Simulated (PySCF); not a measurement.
Job file and geometry (Å, from PBE0-D3(BJ)/def2-SVP) of an NMR shielding run on [Sn(CN)6]2- (N#[C][Sn-2]([C]#N)([C]#N)([C]#N)([C]#N)[C]#N, [C₆N₆Sn]2-), GIAO B3LYP/pcSseg-1 Sn:def2-TZVP NMR shielding, core potentials past Kr, else non-relativistic, gas phase in PySCF; density fitting, a coarse starting grid and PySCF grid level 2 are the driver's defaults:

```
$ OMP_NUM_THREADS=1 python probes_run.py task.json out

{"job": {"kind": "nmr", "xc": "B3LYP", "basis": {"default": "pcSseg-1", "Sn": "def2-TZVP"}, "pop": false}, "charge": -2, "multiplicity": 1}
Sn     0.003405    -0.003297     0.002651
C     -0.019826    -0.016222     2.244719
N     -0.031816    -0.023195     3.408968
C      0.025598     0.007737    -2.239805
N      0.032103     0.012733    -3.404068
C      2.245728     0.001270     0.025095
N      3.409942     0.000494     0.035970
C     -2.239053    -0.007539    -0.017091
N     -3.403283    -0.010555    -0.024435
C     -0.000160     2.239214     0.008727
N     -0.000437     3.403549     0.011554
C      0.004790    -2.246003    -0.010988
N      0.003628    -3.410306    -0.019107
```

Problem. Write the output of this run.

Solution. 
```
coarse grid: 69832 points
cycle   1  E = -769.2098244792  dE = -3.367e+01  |g| = 3.318e+00  |ddm| = 3.135e+01
cycle   2  E = -738.3487835223  dE =  3.086e+01  |g| = 1.332e+01  |ddm| = 2.602e+01
cycle   3  E = -770.3481008265  dE = -3.200e+01  |g| = 2.197e+00  |ddm| = 2.428e+01
cycle   4  E = -770.6546260642  dE = -3.065e-01  |g| = 2.020e+00  |ddm| = 2.804e+00
cycle   5  E = -771.4767660439  dE = -8.221e-01  |g| = 6.991e-02  |ddm| = 1.297e+00
cycle   6  E = -771.4779743177  dE = -1.208e-03  |g| = 2.488e-02  |ddm| = 1.690e-01
cycle   7  E = -771.4781179011  dE = -1.436e-04  |g| = 8.812e-03  |ddm| = 3.544e-02
cycle   8  E = -771.4781274908  dE = -9.590e-06  |g| = 5.942e-03  |ddm| = 8.542e-03
cycle   9  E = -771.4781349914  dE = -7.501e-06  |g| = 9.164e-04  |ddm| = 3.953e-03
final grid: 147248 points
cycle  10  E = -771.4782673728  dE =  1.138e-06  |g| = 2.658e-03  |ddm| = 7.079e-03
cycle  11  E = -771.4782553503  dE =  1.202e-05  |g| = 7.934e-03  |ddm| = 6.571e-03
cycle  12  E = -771.4782688895  dE = -1.354e-05  |g| = 3.168e-04  |ddm| = 4.814e-03
cycle  13  E = -771.4782689112  dE = -2.166e-08  |g| = 9.581e-05  |ddm| = 2.678e-04
cycle  14  E = -771.4782689132  dE = -2.014e-09  |g| = 9.964e-06  |ddm| = 7.941e-05
cycle  15  E = -771.4782689132  dE = -1.796e-11  |g| = 2.799e-06  |ddm| = 1.380e-05
converged SCF energy = -771.4782689132

GIAO shielding tensors (ppm)
atom      isotropic    diamagn.    paramagn.     s11        s22        s33       span
  0 Sn         nan         nan         nan        nan        nan        nan        nan
  1 C       35.431     252.642    -217.211    -90.664    -90.542    287.498    378.162
  2 N      -45.183     344.520    -389.704   -229.028   -228.637    322.114    551.142
  3 C       35.380     252.649    -217.269    -90.738    -90.621    287.499    378.237
  4 N      -45.072     344.540    -389.612   -228.834   -228.461    322.078    550.912
  5 C       35.434     252.633    -217.199    -90.622    -90.578    287.504    378.126
  6 N      -45.120     344.520    -389.640   -228.813   -228.679    322.131    550.944
  7 C       35.405     252.658    -217.253    -90.662    -90.622    287.499    378.161
  8 N      -45.079     344.544    -389.623   -228.715   -228.596    322.075    550.790
  9 C       35.401     252.647    -217.246    -90.672    -90.630    287.505    378.177
 10 N      -45.156     344.533    -389.689   -228.855   -228.726    322.114    550.969
 11 C       35.389     252.639    -217.250    -90.686    -90.644    287.497    378.183
 12 N      -45.131     344.528    -389.659   -228.809   -228.674    322.089    550.898
```

Problem. Turn these shieldings into chemical shifts. Chemical shifts δ = σref − σ; TMS for ¹³C (σ = 179.24 ppm); ¹⁵N (σ = 263.54 ppm) vs NH3, all at this level.

Solution. Averaging equivalent atoms: C 1/3/5/7/9/11: 143.8; N 2/4/6/8/10/12: 308.7 ppm. No reference was computed at this level for Sn. Experimental scales use liquid or dissolved standards, which lie at an offset from isolated NH3 (liquid NH3: subtract about 20 ppm). Unscaled 15N shifts of sp2 nitrogen come out 20 to 40 ppm too high even then.

Sn is described by an effective core potential, so it has no shielding of its own here; spin–orbit effects on the atoms bonded to it, which can be large, are absent, and the values of these neighbours are rough.

Size and cost of the density-fitted run: 254 basis functions, 54 s wall time on 1 thread of an Arm Neoverse V2, shared host; peak memory 1.5 GiB.
